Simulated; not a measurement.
Reactions of C₃H₈B₂S (`BSC=CBC`).

Isolated molecules relaxed with PBE0-D4/def2-TZVP; ΔE leaves out vibrations. CCSD(T)/CBS adds triple-zeta CCSD(T) − MP2 to the extrapolated MP2 energy (def2 sets, frozen cores). This one scheme is used for every species. Double bonds are as drawn, so ΔE can hold a change between cis and trans. Functionals use def2-TZVPP. For Br outer-core shells are correlated without core-valence functions, which leaves a few kJ/mol of doubt a bond. Scalar relativity is left out up to krypton. Each species was taken in one conformer, which may not be the lowest.

| reaction | CCSD(T)/CBS(def2) (kcal/mol) |
| --- | --- |
| `BS/C=C/BC` + NH₃ → `CBN` + `BSC=C` | -25.6 |
| `BS/C=C/BC` + ethanol → `CBOCC` + `BSC=C` | ? |
| `BS/C=C/BC` + HBr → `CB/C=C/Br` + `BS` | ? |
| `BS/C=C/BC` + CH₃NH₂ → `CBNC` + `BSC=C` | -28.6 |
| `BS/C=C/BC` + `BC` → `BCBC` + `BSC=C` | 2.7 |
| `BS/C=C/BC` + `C=C[SiH3]` → `CB/C=C/[SiH3]` + `BSC=C` | 2.8 |

**Question.** Fill in the missing values. (Best estimate.)

**Answer.** The calculation gave: `BS/C=C/BC` + ethanol → `CBOCC` + `BSC=C`: -29.2 kcal/mol; `BS/C=C/BC` + HBr → `CB/C=C/Br` + `BS`: +4.8 kcal/mol.

Largest T1 diagnostic: 0.015, for `BS`.

Wall times of runs on species here (2 to 14 atoms): PBE0-D4/def2-TZVPP single point (15 runs), 0.46 to 6 s each; PBE0-D4/def2-TZVP vibrational analysis (12 runs), 3.5 s to 5 min each. They ran on 2 to 4 threads of various AMD EPYC and Arm Neoverse processors (where recorded). Some hosts were shared with other jobs. The program was a development build.
